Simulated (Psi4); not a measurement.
H$_{8}$LiO$_{4}$, charge +1, triplet, at a GFN2-xTB geometry of the parent state (such geometries of metal compounds can be far from the true shape).

Psi4 was given this input:
```
memory 2 GB

molecule mol {
1 3
  Li   -0.000000   -0.000000    0.000000
  O     1.564741   -0.337639   -0.978859
  H     1.817439    0.064813   -1.812666
  H     2.295876   -0.912095   -0.741082
  O     0.452575    0.320102    1.792566
  H     1.152566    0.882117    2.132048
  H     0.050019   -0.081047    2.565925
  O    -0.874468    1.501844   -0.707354
  H    -1.377065    1.561049   -1.522822
  H    -0.943360    2.368963   -0.301872
  O    -1.142848   -1.484307   -0.106352
  H    -2.071378   -1.531070    0.131856
  H    -0.924098   -2.352729   -0.451387
}

set basis 6-31g*
set reference uks

energy('m06-2x')
print_variables()
```

**Question.** Estimate the total energy that M06-2X/6-31G* (Psi4) returns for this input.

**Answer.** -312.6423 Eh

**Question.** What <S^2> does M06-2X/6-31G* give?

**Answer.** 2.008

These values belong to the state on which the SCF converged, which isn't shown to be the lowest.

**Question.** Roughly what does it cost on one core?

**Answer.** roughly 60 core-seconds.
